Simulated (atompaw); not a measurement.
Scattering properties, PAW (atompaw) potential for Fr (Z = 87)

Fr, PAW, made with atompaw 4.2.0.5 (PBE, scalar-relativistic). Core [Xe] 4f14 5d10, reference 6s2 6p6 7s1 7p0. Waves: 6s (bound): rc 1.95 bohr; 7s (bound): rc 3.00 bohr; 6p (bound): rc 3.00 bohr; 7p (bound, empty): rc 3.00 bohr; 6d channel at 0.1 Ry: rc 3.00 bohr; 6d channel at 1.25 Ry: rc 3.00 bohr. Local part: bessel scheme, radius 3.00 bohr. Core correction: smooth core density matched at 1.55 bohr. Augmentation charge: besselshape compensation charge, radius 2.75 bohr; PAW radius 3.00 bohr; waves and projectors: custom rrkj gramschmidtortho.

The phase is arctan(r·u′/u) with u = r·R(r), unwrapped; energies in Ry, scanned from -4 to 5 Ry. A pole is an energy at which the radial function vanishes at the test radius. The pseudo phase is shifted by a multiple of π to meet the all-electron one at the reference energy, and phase errors are pseudo minus all-electron; the curves can meet again beyond the range given. Levels narrower than the energy grid can be missing from the lists of poles.

```tsv
channel	radius (bohr)	reference energy (Ry)	poles, all-electron	poles, pseudo	unbroken range about the reference energy with phases within 0.05 rad	phase error 1 Ry above the reference energy (rad)
s	3.00	-0.16	-1.88, 3.96	-1.88, 3.53	below 4.2	-0.016
p	3.00	-0.04	-0.30	-0.30, 4.69	below 1.9	-0.001
d	3.00	0.10	1.87	1.87	below 4.5	+0.000
```

Phases in the s channel:

```json
{"E (Ry)": "-4.00", "all-electron": "1.367", "pseudo": "1.366"}
{"E (Ry)": "-3.76", "all-electron": "1.355", "pseudo": "1.354"}
{"E (Ry)": "-3.52", "all-electron": "1.339", "pseudo": "1.339"}
{"E (Ry)": "-3.28", "all-electron": "1.318", "pseudo": "1.318"}
{"E (Ry)": "-3.04", "all-electron": "1.288", "pseudo": "1.288"}
{"E (Ry)": "-2.80", "all-electron": "1.236", "pseudo": "1.236"}
{"E (Ry)": "-2.56", "all-electron": "1.118", "pseudo": "1.118"}
{"E (Ry)": "-2.32", "all-electron": "0.517", "pseudo": "0.515"}
{"E (Ry)": "-2.08", "all-electron": "-1.324", "pseudo": "-1.324"}
{"E (Ry)": "-1.84", "all-electron": "-1.595", "pseudo": "-1.595"}
{"E (Ry)": "-1.60", "all-electron": "-1.681", "pseudo": "-1.681"}
{"E (Ry)": "-1.36", "all-electron": "-1.732", "pseudo": "-1.732"}
{"E (Ry)": "-1.12", "all-electron": "-1.771", "pseudo": "-1.771"}
{"E (Ry)": "-0.88", "all-electron": "-1.808", "pseudo": "-1.808"}
{"E (Ry)": "-0.64", "all-electron": "-1.848", "pseudo": "-1.848"}
{"E (Ry)": "-0.40", "all-electron": "-1.895", "pseudo": "-1.895"}
{"E (Ry)": "-0.16", "all-electron": "-1.956", "pseudo": "-1.956"}
{"E (Ry)": "0.08", "all-electron": "-2.041", "pseudo": "-2.041"}
{"E (Ry)": "0.32", "all-electron": "-2.171", "pseudo": "-2.172"}
{"E (Ry)": "0.56", "all-electron": "-2.393", "pseudo": "-2.396"}
{"E (Ry)": "0.80", "all-electron": "-2.792", "pseudo": "-2.806"}
{"E (Ry)": "1.04", "all-electron": "-3.387", "pseudo": "-3.415"}
{"E (Ry)": "1.28", "all-electron": "-3.892", "pseudo": "-3.921"}
{"E (Ry)": "1.52", "all-electron": "-4.181", "pseudo": "-4.206"}
{"E (Ry)": "1.76", "all-electron": "-4.345", "pseudo": "-4.366"}
{"E (Ry)": "2.00", "all-electron": "-4.445", "pseudo": "-4.465"}
{"E (Ry)": "2.24", "all-electron": "-4.513", "pseudo": "-4.532"}
{"E (Ry)": "2.48", "all-electron": "-4.562", "pseudo": "-4.582"}
{"E (Ry)": "2.72", "all-electron": "-4.599", "pseudo": "-4.620"}
{"E (Ry)": "2.96", "all-electron": "-4.629", "pseudo": "-4.652"}
{"E (Ry)": "3.20", "all-electron": "-4.654", "pseudo": "-4.679"}
{"E (Ry)": "3.44", "all-electron": "-4.675", "pseudo": "-4.704"}
{"E (Ry)": "3.68", "all-electron": "-4.693", "pseudo": "-4.727"}
{"E (Ry)": "3.92", "all-electron": "-4.710", "pseudo": "-4.750"}
{"E (Ry)": "4.16", "all-electron": "-4.725", "pseudo": "-4.775"}
{"E (Ry)": "4.40", "all-electron": "-4.740", "pseudo": "-4.803"}
{"E (Ry)": "4.64", "all-electron": "-4.755", "pseudo": "-4.837"}
{"E (Ry)": "4.88", "all-electron": "-4.769", "pseudo": "-4.882"}
```

Time and hardware: the atompaw run behind this took 2.3 min (wall time) on one thread (processor not recorded).
